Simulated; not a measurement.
Reaction (cleavage of the Al–Si bond): `[CH3][Al]([SiH3])[Cl]` + HCl → `[CH3][Al]([Cl])[Cl]` + SiH₄

Gas-phase electronic energies from the program, PBE0-D4/def2-TZVP geometries. CBS: MP2 limit from def2 TZ/QZ plus the TZ coupled-cluster correction, frozen cores. This one scheme is used for every species. DFT in def2-TZVPP.

CCSD(T)/CBS gives -38.6 kcal/mol.

Problem. Another level gave -38.8 kcal/mol. Which?
A. PBE/def2-TZVPP
B. BLYP/def2-TZVPP
C. MP2/def2-TZVPP
D. r2SCAN/def2-TZVPP

Solution. D. r2SCAN -38.8, BLYP -37.8, MP2/def2-TZVPP -40.7, PBE -34.4 kcal/mol.

Largest T1 diagnostic among the species: 0.011.

From PBE to PBE0 (25 % exact exchange), in def2-TZVPP and without D4, ΔE moves by −1.6 kcal/mol. In def2-TZVPP, CCSD(T) changes the Hartree–Fock value by +5.3 kcal/mol (the triples alone add +0.5 kcal/mol) and MP2 changes it by +2.7 kcal/mol.

CCSD(T)/CBS has its own doubt, a few kJ/mol and more with outer-core shells, so smaller differences from it don't rank the levels.

Wall-clock times of runs on species here (2 to 10 atoms): PBE0-D4/def2-TZVPP single point (4 runs), 0.2 to 1.9 s each; PBE0-D4/def2-TZVP vibrational analysis (4 runs), 1.5 to 76 s each. They ran on 2 to 4 threads of Arm Neoverse V2 (where recorded). Some hosts were shared, and the program was a development build.
